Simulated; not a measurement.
Problem. Ionisation ladder of fermium, from Fm22+ to Fm43+. Each ion is in the ground configuration listed by NIST, and IE = E(next ion) - E(this ion). Method: scalar-relativistic Kohn-Sham, PBE, spin-unpolarised, spherical densities, point nucleus; computed with a radial shooting solver on a logarithmic mesh with Libxc functionals.

| species | configuration | IE, Delta-SCF (eV) | -e(HOMO) (eV) | HOMO | <r> HOMO (bohr) |
|---|---|---|---|---|---|
| Fm22+ | [Xe] 4f14 5d10 | 624.65 | 608.77 | 5d | 0.683 |
| Fm23+ | [Xe] 4f14 5d9 | ? | 641.56 | 5d | 0.678 |
| Fm24+ | [Xe] 4f14 5d8 | 690.97 | 674.73 | 5d | 0.672 |
| Fm25+ | [Xe] 4f14 5d7 | 724.70 | 708.30 | 5d | 0.666 |
| Fm26+ | [Xe] 4f14 5d6 | 758.81 | 742.25 | 5d | 0.661 |
| Fm27+ | [Xe] 4f14 5d5 | 793.29 | 776.56 | 5d | 0.655 |
| Fm28+ | [Xe] 4f14 5d4 | ? | 811.24 | 5d | 0.650 |
| Fm29+ | [Xe] 4f14 5d3 | 863.28 | 846.26 | 5d | 0.645 |
| Fm30+ | [Xe] 4f14 5d2 | 898.79 | 881.62 | 5d | 0.640 |
| Fm31+ | [Xe] 4f14 5d1 | 934.61 | 917.30 | 5d | 0.635 |
| Fm32+ | [Xe] 4f14 | 1140.8 | 1122.4 | 5p | 0.586 |
| Fm33+ | [Kr] 4d10 4f14 5s2 5p5 | ? | 1161.3 | 5p | 0.583 |
| Fm34+ | [Kr] 4d10 4f14 5s2 5p4 | 1219.1 | 1200.5 | 5p | 0.580 |
| Fm35+ | [Kr] 4d10 4f14 5s2 5p3 | 1258.6 | 1239.9 | 5p | 0.576 |
| Fm36+ | [Kr] 4d10 4f14 5s2 5p2 | 1298.3 | 1279.5 | 5p | 0.573 |
| Fm37+ | [Kr] 4d10 4f14 5s2 5p1 | 1338.2 | 1319.3 | 5p | 0.570 |
| Fm38+ | [Kr] 4d10 4f14 5s2 | 1567.1 | 1546.3 | 5s | 0.520 |
| Fm39+ | [Kr] 4d10 4f14 5s1 | 1611.3 | 1590.3 | 5s | 0.518 |
| Fm40+ | [Kr] 4d10 4f14 | ? | 1881.5 | 4f | 0.291 |
| Fm41+ | [Kr] 4d10 4f13 | 1993.5 | 1956.4 | 4f | 0.288 |
| Fm42+ | [Kr] 4d10 4f12 | 2070.1 | 2032.5 | 4f | 0.286 |
| Fm43+ | [Kr] 4d10 4f11 | 2147.7 | 2109.6 | 4f | 0.283 |

Estimate the withheld Delta-SCF values.

Solution. Fm23+: 657.61 eV (NIST 647); Fm28+: 828.11 eV (NIST 837); Fm33+: 1179.8 eV (NIST 1150); Fm40+: 1918.1 eV (NIST 1770).

Beside tabulated values, note that spin-unpolarised runs miss the spin-polarisation part of the exchange energy of open shells, and scalar-relativistic runs lack spin-orbit coupling.

Time and hardware: 23 timed runs behind this took 0.12 to 0.17 s of wall time each (median 0.14 s), on one thread (processor not recorded).
